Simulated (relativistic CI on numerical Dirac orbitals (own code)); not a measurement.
Sensitivity of the levels of Ds⁵¹⁺ to α and to the nuclear radius

Computed by Dirac-Coulomb-Breit CI, orbitals from a KLI potential per configuration, derivatives by finite differences, unscaled Slater integrals, QED left out (own radial code, finite nucleus).

CI space (outside the closed core [Ar] 3d10 4s2): 4p6 4d10 4f13, 4p6 4d9 4f14, 4p6 4d10 4f12 5s, 4p6 4d10 4f11 5s2, 4p6 4d10 4f12 5p, 4p5 4d10 4f14, 4p6 4d9 4f13 5s, 4p6 4d10 4f12 5d. Levels of other configurations are missing.

With x = (α/α₀)² − 1 an excitation energy changes as ω = ω₀ + qx; K = 2q/ω₀ is the relative enhancement. Terms are leading LS components, so labels can repeat. The field-shift factor is F = δν/δ⟨r²⟩ for the transition from the lowest level.

Lowest level 4p6 4d10 4f13 2F°_7/2.

```tsv
Level	ω₀ (cm⁻¹)	q (cm⁻¹)	K	F (GHz/fm²)
4p6 4d10 4f13 2F°_5/2	275925	252500	1.83	90.5
4p6 4d10 4f12 5s 4H_13/2	3234412	-4.773e+06	-2.95	29600
4p6 4d10 4f12 5s 2H_11/2	3252890	-4.761e+06	-2.93	29600
4p6 4d10 4f12 5s 4F_9/2	3255426	-4.772e+06	-2.93	29600
4p6 4d10 4f12 5s 2F_7/2	3267409	-4.763e+06	-2.92	29600
4p6 4d10 4f12 5s 2D_5/2	3325671	-4.766e+06	-2.87	29600
4p6 4d10 4f12 5s 2D_3/2	3329910	-4.76e+06	-2.86	29600
4p6 4d10 4f12 5s 2S_1/2	3436786	-4.755e+06	-2.77	29600
4p6 4d10 4f12 5s 4H_11/2	3510075	-4.516e+06	-2.57	29700
4p6 4d10 4f12 5s 4H_9/2	3511367	-4.515e+06	-2.57	29700
4p6 4d10 4f12 5s 4F_7/2	3529862	-4.517e+06	-2.56	29700
4p6 4d10 4f12 5s 2G_9/2	3534444	-4.513e+06	-2.55	29700
4p6 4d10 4f12 5s 4F_5/2	3541975	-4.511e+06	-2.55	29700
```

At this charge energies of transitions that change n are usually good to better than 1 %, and those within a shell (Δn = 0) to a few per cent.
